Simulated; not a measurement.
Consider the ligand exchange at a Zn–Br bond: `[Br][Zn][Br]` + dimethylamine → `C[N](C)[Zn][Br]` + HBr.

Program: an electronic-structure code. Geometries: PBE0-D4/def2-TZVP. ΔE: electronic, gas phase. CCSD(T)/CBS is the MP2 limit (def2-TZVPP, def2-QZVPP) plus CCSD(T) − MP2 in def2-TZVPP, frozen cores. Functionals use def2-TZVPP. B3LYP here is the variant with VWN-RPA as its local correlation; programs differ in this. For Br outer-core shells are correlated without core-valence functions, which leaves a few kJ/mol of doubt a bond. Scalar relativity is left out up to krypton. Each species was taken in one conformer, which may not be the lowest.

```csv
level,ΔE (kcal/mol)
PBE-D4,31.7
r2SCANh-D4,34.4
PBE,32.4
r2SCAN,33.7
B3LYP,34.6
CCSD/def2-TZVPP,33.3
MP2/CBS(def2),33.8
CCSD/CBS(def2),36.0
```

Question: What does CCSD(T)/CBS give? (Best estimate.)

Answer: The calculation gave: +34.6 kcal/mol. The listed levels differ from it by -2.9, -0.2, -2.2, -0.9, 0.0, -1.3, -0.8, 1.4 kcal/mol.

Question: What do rigid-rotor, harmonic-oscillator terms from PBE0-D4/def2-TZVP frequencies (298.15 K, 1 bar) make of the CCSD(T)/CBS value? (Best estimate.)

Answer: Computed: ΔZPE = -3.9 kcal/mol, ΔH = +31.4 kcal/mol, ΔS = 6 J/(mol·K), ΔG = +30.9 kcal/mol.

Largest T1 diagnostic among the species: 0.013.

At CCSD(T), def2-SVP lies −1.3 kcal/mol from the extrapolated value and def2-TZVPP −2.7 kcal/mol. Leaving LDA and LC-ωPBE aside and taking each functional with its dispersion term where it has one, the values, not all of them listed here, spread over 6.3 kcal/mol, from BLYP-D4 to BHLYP-D4. LDA lies −3.4 kcal/mol from PBE without D4. In def2-TZVPP, CCSD(T) changes the Hartree–Fock value by −11.5 kcal/mol (the triples alone add −1.4 kcal/mol) and MP2 by −12.3 kcal/mol.

Wall-clock times of runs on species here (2 to 11 atoms): CCSD(T)/def2-SVP single point (2 runs), 0.45 to 1.4 s each on 2 threads; LC-wPBE/def2-TZVPP single point (3 runs), 0.55 to 12 s each on 2 threads, plus one NVIDIA H100 GPU for one of the runs; CCSD(T)/def2-QZVPP single point, 6.5 s on 2 threads; PBE0-D4/def2-TZVP vibrational analysis (4 runs), 3.5 s to 6.3 min each on 2 threads, plus one NVIDIA H100 GPU for one of the runs. The processor was AMD EPYC 7R13 (where recorded). Some hosts and some GPUs were shared with other jobs. The program was a development build.
